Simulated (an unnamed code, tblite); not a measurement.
Forces on cis-TiMe2(acac)2 (C₁₂H₂₀O₄Ti) at its PBE-D4/def2-SVP geometry. The state is a singlet with charge 0.

The xTB rows come from tblite. Single mean-field runs in def2-TZVP are fitted with def2-universal-jkfit.

GFN2-xTB (tblite), largest force 1.32 eV/Å:

```xyz
37
positions Å, forces eV/Å
Ti   -0.258    0.866    0.997    0.159   -0.302   -0.642
C     0.631    2.731    0.598   -0.092   -0.021    0.340
H    -0.039    3.483    1.068    0.462   -0.109   -0.301
H     0.751    2.951   -0.479   -0.007    0.002    0.527
H     1.622    2.737    1.102   -0.320    0.206   -0.264
C    -1.261    1.308    2.779    0.099    0.017   -0.082
H    -2.103    2.009    2.601    0.321   -0.302    0.252
H    -0.551    1.764    3.504   -0.449   -0.166   -0.197
H    -1.657    0.367    3.218    0.100    0.459   -0.101
O     0.946    0.383   -0.869    0.670   -0.635   -0.057
C     1.922   -0.400   -0.975   -0.384    0.182    0.614
C     2.502   -0.630   -2.357    0.381   -0.160   -0.386
C     2.542   -1.068    0.139    0.193    0.073   -0.185
C     2.182   -0.846    1.465   -1.035    0.789   -0.238
C     2.906   -1.508    2.607    0.313   -0.321    0.465
O     1.211   -0.052    1.818    0.483   -0.308   -0.395
H     2.802   -1.687   -2.508   -0.240    0.608    0.101
H     1.767   -0.327   -3.125    0.391   -0.180    0.419
H     3.415   -0.010   -2.484   -0.557   -0.329    0.113
H     3.386   -1.743   -0.062   -0.479    0.380    0.055
H     3.727   -2.164    2.267   -0.465    0.371    0.166
H     2.184   -2.101    3.205    0.382    0.303   -0.373
H     3.313   -0.731    3.287   -0.206   -0.396   -0.423
O    -1.692    1.491   -0.256   -0.254   -0.589   -0.325
C    -2.289    0.945   -1.252    0.606   -0.069    0.767
C    -3.094    1.874   -2.124   -0.273    0.379   -0.403
C    -2.251   -0.441   -1.511   -0.273   -0.062    0.065
C    -1.645   -1.339   -0.605    0.422    0.733    0.573
C    -1.810   -2.830   -0.763   -0.068   -0.608   -0.100
O    -0.957   -0.953    0.405   -0.618   -0.347   -0.789
H    -3.633    1.346   -2.932    0.316    0.273    0.472
H    -3.818    2.433   -1.497    0.386   -0.358   -0.330
H    -2.414    2.630   -2.569   -0.357   -0.454    0.228
H    -2.817   -0.841   -2.362    0.345    0.210    0.461
H    -2.369   -3.104   -1.676    0.328    0.187    0.506
H    -2.341   -3.236    0.124    0.261    0.266   -0.497
H    -0.810   -3.309   -0.779   -0.543    0.279   -0.037
```

PBE-D4/def2-TZVP (unnamed code), largest force 0.32 eV/Å:

```
Ti -0.060 0.020 -0.089
C 0.134 0.261 -0.069
H 0.185 -0.165 -0.119
H -0.017 -0.023 0.305
H -0.239 0.035 -0.136
C -0.146 0.072 0.274
H 0.205 -0.181 0.082
H -0.204 -0.114 -0.163
H 0.085 0.242 -0.084
O 0.177 -0.065 -0.086
C 0.068 -0.094 0.123
C 0.072 0.000 -0.162
C 0.024 0.024 0.102
C 0.090 -0.084 -0.252
C 0.057 -0.052 0.168
O 0.220 -0.147 0.101
H -0.084 0.268 0.050
H 0.199 -0.092 0.199
H -0.234 -0.154 0.039
H -0.238 0.193 0.056
H -0.221 0.180 0.065
H 0.182 0.142 -0.167
H -0.092 -0.195 -0.185
O -0.118 0.038 -0.142
C -0.053 -0.237 -0.061
C -0.073 0.154 -0.074
C -0.025 0.005 0.040
C -0.110 0.131 -0.153
C 0.002 -0.186 0.031
O -0.126 -0.183 -0.086
H 0.149 0.117 0.221
H 0.176 -0.159 -0.160
H -0.167 -0.205 0.103
H 0.166 0.113 0.244
H 0.146 0.096 0.234
H 0.126 0.115 -0.232
H -0.259 0.130 -0.016
```

r2SCAN-D4/def2-TZVP (unnamed code), largest force 0.67 eV/Å:

```
Ti 0.012 0.013 -0.273
C 0.141 0.324 -0.020
H 0.326 -0.297 -0.208
H -0.053 -0.089 0.526
H -0.425 0.046 -0.230
C -0.184 0.091 0.347
H 0.376 -0.320 0.117
H -0.341 -0.204 -0.309
H 0.167 0.423 -0.173
O 0.536 -0.393 -0.033
C -0.200 0.106 0.231
C 0.088 -0.009 -0.248
C 0.042 0.028 0.163
C -0.080 0.053 -0.341
C 0.095 -0.088 0.239
O 0.430 -0.339 -0.038
H -0.148 0.491 0.099
H 0.351 -0.151 0.373
H -0.425 -0.278 0.085
H -0.420 0.341 0.097
H -0.404 0.326 0.126
H 0.318 0.278 -0.302
H -0.192 -0.344 -0.338
O -0.252 -0.202 -0.432
C 0.093 -0.239 0.168
C -0.110 0.216 -0.125
C -0.060 0.011 0.069
C 0.023 0.310 0.042
C -0.001 -0.275 0.014
O -0.361 -0.236 -0.418
H 0.274 0.220 0.402
H 0.342 -0.284 -0.275
H -0.296 -0.367 0.211
H 0.289 0.202 0.435
H 0.267 0.168 0.429
H 0.243 0.222 -0.407
H -0.460 0.245 -0.003
```

Wall-clock times with 37 atoms in the input: PBE-D4/def2-TZVP single point in the unnamed code, 5.5 s on one NVIDIA H100 GPU, with 2 threads; r2SCAN-D4/def2-TZVP single point in the unnamed code, 8 s on one NVIDIA H100 GPU, with 2 threads. They ran on 2 threads of AMD EPYC 7R13, plus one NVIDIA H100 GPU. The hosts and some GPUs were shared with other jobs. The unnamed code was a development build.
